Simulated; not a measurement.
Polarisabilities and homonuclear dispersion coefficients (atomic units). Method: scalar-relativistic Kohn-Sham, exchange-only LDA, spin-polarised, spherical densities, finite nucleus; open shells are filled with parallel spins first (spin-orbit coupling, left out, can overturn this in heavy ions); Fermi nuclear charge, rms radius of each element as measured or else 0.836 A^(1/3) + 0.57 fm; computed with a radial shooting solver on a logarithmic mesh with Libxc functionals. Response by self-consistent Sternheimer equations with the Hartree and adiabatic exchange-only LDA kernel, the relativistic mass of each level held fixed and spin-orbit coupling left out. For heavy and open-shell atoms this level of theory can miss by tens of per cent. "Uncoupled" leaves out the induced potential. Quadrupole and octupole values are given only where no p, d or f shell is open.

| species | configuration | alpha1 (bohr^3) | alpha1, uncoupled | alpha2 (bohr^5) | alpha3 (bohr^7) | C6 | C8 | recommended alpha1 |
|---|---|---|---|---|---|---|---|---|
| B3+ | [He] | 0.02106 | 0.02201 | 0.003949 | 0.001868 | 0.002862 | 0.003003 | - |
| U | [Rn] 5f3 6d1 7s2 | 164.3 | 349.4 | - | - | - | - | 129 +/- 17 |
| Lu2+ | [Xe] 4f14 6s1 | 30.27 | 43.98 | 640.2 | 2147 | 184.5 | 8913 | - |
| Tb2+ | [Xe] 4f9 | 11.25 | 30.84 | - | - | 50.67 | - | - |
| Tm+ | [Xe] 4f13 6s1 | 61.00 | 96.45 | - | - | 478.8 | - | - |
| Pd2+ | [Kr] 4d8 | 7.253 | 11.05 | - | - | 38.58 | - | - |
| Th+ | [Rn] 6d1 7s2 | 85.97 | 144.6 | - | - | 1233 | - | - |
| Hf+ | [Xe] 4f14 5d1 6s2 | 51.07 | 97.91 | - | - | 507.9 | - | - |

Recommended values: Schwerdtfeger and Nagle, table of static dipole polarisabilities (2023 update), measured or computed.

Time and hardware: 8 timed runs behind this took 0.11 to 2.7 s of wall time each (median 1.8 s), on one thread (processor not recorded).
